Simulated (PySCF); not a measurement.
What moves σ(Si)?

GIAO PBE0/pcSseg-1 on GFN2-xTB geometries (PySCF, gas phase, non-relativistic):

| SMILES | Hirshfeld charge (e) of Si | σ(Si) (ppm) |
| --- | --- | --- |
| C=C(C)[Si@@H]1C[C@@H]1OC | 0.301 | 471.8 |
| CS[C@H]1C[SiH2]1 | 0.295 | 499.1 |
| CO[C@H]1[SiH2]CS1 | 0.356 | 362.8 |
| CCCO[C@@H]1C[SiH2]1 | 0.298 | 495.3 |
| CO[C@]1(C=O)C[SiH2]1 | 0.338 | 448.8 |
| CO[C@]1(C(C)=O)C[SiH2]1 | 0.329 | 448.5 |
| CO[C@@H]1C[Si@H]1C | 0.319 | 467.6 |
| CO[C@H]1OC[SiH2]1 | 0.349 | 367.4 |

Problem. Fit σ(Si) as a line in the Hirshfeld charge of Si. How well does it hold?

Solution. σ = 1110.7 − 2059.7 x, with x in e; correlation -0.93, rms deviation 18.7 ppm, largest 34.3 ppm at `CO[C@]1(C=O)C[SiH2]1`. A charge says how many electrons sit at the atom, not how easily they circulate, so such a line holds only within like compounds.

Problem. A further member, `CSCO[C@@H]1C[SiH2]1`, has x = 0.305. What does the line predict, and what does the calculation give?

Solution. The line gives 482.5 ppm; the calculation 492.9 ppm, a difference of 10.4 ppm, within the usual scatter of the fit.

Timing: 9 timed runs behind this (PBE0/pcSseg-1 NMR shielding; inputs of 13 to 20 atoms) took 57 s to 2 min of wall time each (median 75 s), on one thread of Intel Xeon at 2.5 GHz. The hosts were shared with other jobs, which can slow a run.
